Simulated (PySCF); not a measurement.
Members of one family of related compounds. Method: TDDFT PBE0/def2-SVPD, vertical, gas phase, core orbitals frozen in the response in PySCF 2.14.0, density-fitted response routines. Geometries: PBE0-D3(BJ)/def2-SVP; one conformer of each isolated species. Triplets are in the Tamm–Dancoff approximation. 'Strongest' means the level of largest summed f among the lowest 10 singlets; it needn't be the same kind of state in each. Relativistic effects are left out although some hold elements past zinc. Ions are computed without counter-ions or solvent.

**Question.** Rank by computed lowest singlet excitation energy, highest first.
A. `O=S(=O)([O-])c1ccccn1`
B. `c1cc(N=C)ncc1`
C. `FC(F)Oc1ccccn1`
D. `CC#Cc1ccccn1`
E. `[GeH3][O]c1ccccn1`
F. `FC(c1ccccn1)(F)F`

**Answer.** C (5.25 eV), E (5.07 eV), F (4.83 eV), D (4.64 eV), B (4.19 eV), A (3.94 eV).

```tsv
SMILES	S1 (eV)	α (au)	first f ≥ 0.01 (nm)	f (S1)	strongest (eV)	S1 mainly
FC(F)Oc1ccccn1	5.25	81.2	236	0.044	7.30	H→L (61%)
[GeH3][O]c1ccccn1	5.07	98.6	245	0.062	7.18	H→L (90%)
FC(F)(F)c1ccccn1	4.83	75.6	221	0.003	7.41	H→L (99%)
CC#Cc1ccccn1	4.64	106.3	253	0.002	4.91	H-1→L (98%)
C=Nc1ccccn1	4.19	86.0	296	0.016	4.95	H-1→L (45%)
O=S(=O)([O-])c1ccccn1	3.94	100.9	253	0.001	5.35	H→L (97%)
```

H and L stand for HOMO and LUMO.

- `FC(F)Oc1ccccn1`: Löwdin shares by element: HOMO carbon 53% or more, oxygen 16% (atoms not listed hold the other 32%); LUMO carbon 58% or more, nitrogen 19% (atoms not listed hold the other 24%).
- `[GeH3][O]c1ccccn1`: Löwdin shares by element: HOMO carbon 50% or more, oxygen 20% (atoms not listed hold the other 30%); LUMO carbon 58% or more, nitrogen 18% (atoms not listed hold the other 24%).
- `FC(F)(F)c1ccccn1`: Löwdin shares by element: HOMO nitrogen 58%, carbon 25% or more (atoms not listed hold the other 17%); LUMO carbon 54% or more, nitrogen 22% (atoms not listed hold the other 25%).
- `CC#Cc1ccccn1`: Löwdin shares by element: HOMO carbon 66% or more (atoms not listed hold the other 34%); LUMO carbon 47% or more, nitrogen 16% (atoms not listed hold the other 38%).
- `C=Nc1ccccn1`: Löwdin shares by element: HOMO carbon 44% or more, nitrogen 18% or more (atoms not listed hold the other 39%); LUMO carbon 35% or more, nitrogen 27% (atoms not listed hold the other 38%).
- `O=S(=O)([O-])c1ccccn1`: Löwdin shares by element: HOMO oxygen 100%; LUMO carbon 50% or more, nitrogen 22% (atoms not listed hold the other 28%).

Cost: 6 timed runs behind this (TDDFT PBE0/def2-SVPD; inputs of 14 to 16 atoms) needed 2.5 to 6.8 min of wall time each (median 4 min), on one thread of Arm Neoverse V2 (where recorded). Some hosts were shared with other jobs, which can slow a run.
